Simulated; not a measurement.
Pulling on the Be1–H2 bond in BeH2O (SMILES [BeH][OH]) (multiplicity 1 held, fragments rigid). Energies count from the point at 1.328 Å.
Geometry at that point (charge 0, multiplicity 1):
```xyz
4

Be    -0.784    -0.353     0.030
H     -1.995    -0.895     0.080
O      0.511     0.185    -0.074
H      1.042     0.825     0.390
```

R- and RO- levels are restricted; in cc, def2 and unpolarised 6-31G sets they are followed outwards from rest. Active spaces are followed from a long bond inwards. Curves can end on different states.

Correlated levels freeze the cores.

Codes used: the program with Gaussian orbitals. Values without a source in brackets are computed.

R-PBE/aug-cc-pVTZ gives 473.8 kJ/mol for the energy at R = 4.249 Å.

Task: How do the other levels lie against it? Give each less PBE: R-r2SCAN/aug-cc-pVTZ, R-B3LYP/aug-cc-pVTZ, R-wB97X-V/aug-cc-pVTZ, R-MP2/aug-cc-pVTZ, R-CCSD(T)/aug-cc-pVTZ, SC-NEVPT2 on CASSCF(2,2)/aug-cc-pVTZ, FIC-MRCISD+Q on CASSCF(2,2)/aug-cc-pVTZ.

Result: R-r2SCAN/aug-cc-pVTZ 31.6; R-B3LYP/aug-cc-pVTZ 39.6; R-wB97X-V/aug-cc-pVTZ 116.1; R-MP2/aug-cc-pVTZ 51.1; R-CCSD(T)/aug-cc-pVTZ -100.4; SC-NEVPT2 on CASSCF(2,2)/aug-cc-pVTZ -105.5; FIC-MRCISD+Q on CASSCF(2,2)/aug-cc-pVTZ -85.4 kJ/mol. 4 of 7 lie above PBE; the widest gap is to R-wB97X-V/aug-cc-pVTZ. With the bond pulled this far, coupled cluster on a closed-shell reference ends too high or turns over, so the R-CCSD(T) value, here below FIC-MRCISD+Q, reflects a failure of the method and is not the bond's true energy.

Doubts at one or more of the structures used: a restricted determinant that unrestricted orbitals would lower (R-PBE/aug-cc-pVTZ, R-r2SCAN/aug-cc-pVTZ, R-B3LYP/aug-cc-pVTZ, R-wB97X-V/aug-cc-pVTZ, R-MP2/aug-cc-pVTZ, R-CCSD(T)/aug-cc-pVTZ); other coupled-cluster roots lie near (R-CCSD(T)/aug-cc-pVTZ); T1 above 0.05 (R-CCSD(T)/aug-cc-pVTZ).
